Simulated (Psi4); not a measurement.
C₅H₆, charge -1, doublet (typed; the unrestricted solution is spin-contaminated), geometry from GFN2-xTB (a state made from the parent by changing its charge; the spin is typed, not shown lowest) (a gas-phase anion, which may not be bound at this level). Base run: MP2/cc-pVDZ in Psi4 1.11.

The Psi4 input:
```
memory 2 GB

molecule {
-1 2
C    -0.99014642    0.71710802   -0.17986626
C     0.33325385    1.14420027   -0.13835265
C     1.22935694   -0.03000820    0.09982160
C     0.25072853   -1.15845509    0.18577098
C    -1.03977176   -0.66755839    0.01504051
H    -1.85023973    1.36126805   -0.33915678
H     0.69733873    2.15759310   -0.25553311
H     1.85993624    0.07802093    1.02783976
H     1.99532939   -0.17212670   -0.71479905
H     0.54160206   -2.18783524    0.35613290
H    -1.94449352   -1.26863986    0.03103119
}

set {
  basis cc-pvdz
  reference uhf
}

energy('mp2')
print_variables()
```

Task: The base was run again with changes. Order these runs by total energy, lowest first: method = scs-mp2 | freeze_core = on | method = omp2 | puream = off.

Result: puream = off (ΔE vs base (mEh) -15.867), method = omp2 (ΔE vs base (mEh) -14.353), freeze_core = on (ΔE vs base (mEh) 12.715), method = scs-mp2 (ΔE vs base (mEh) 16.292)

Open shells are given as the SCF converged; they aren't shown to be the lowest states, and a large step between rows can be another state.

A gas-phase anion may not be bound at this level; its values then depend on the basis.
